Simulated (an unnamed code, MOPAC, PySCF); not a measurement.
Species: C$_{2}$HClF$_{3}$ (charge 0, doublet). SMILES: FC(F)(F)[CH]Cl
Structure (B3LYP-D3(BJ)/def2-TZVP (unnamed code) minimum search):
```
C
F 1 1.3461
F 1 1.3495 2 107.78
F 1 1.3502 2 107.71 3 -114.46
C 1 1.4847 2 109.43 4 -122.75
H 5 1.0772 1 120.90 2 1.49
Cl 5 1.6848 6 119.33 1 -179.14
```
Charge 0, spin multiplicity 2.

Unscaled harmonic wavenumbers (cm⁻¹) in rising order, each level at the stationary point that it reaches from this structure (no distance between atoms moves by over 0.3 Å); the order of modes can differ between levels, and a negative number is imaginary. B3LYP-D3(BJ)/def2-TZVP (PySCF, at the structure above): 23, 186, 203, 365, 405, 533, 563, 650, 823, 942, 1106, 1134, 1233, 1350, 3248.

AM1 (MOPAC): 16, 194, 336, 362, 455, 492, 605, 634, 894, 1101, 1225, 1452, 1475, 1500, 3189. Zero-point energy 19.9 against 18.2 kcal/mol; where all levels lie over 400 cm⁻¹, the wavenumbers are on average 1.094 times those of B3LYP-D3(BJ)/def2-TZVP.

HF/6-31G* (unnamed code): 71, 194, 325, 394, 493, 582, 634, 712, 893, 1008, 1302, 1352, 1428, 1517, 3433. Zero-point energy 20.5 against 18.2 kcal/mol; where all levels lie over 400 cm⁻¹, the wavenumbers are on average 1.127 times those of B3LYP-D3(BJ)/def2-TZVP.
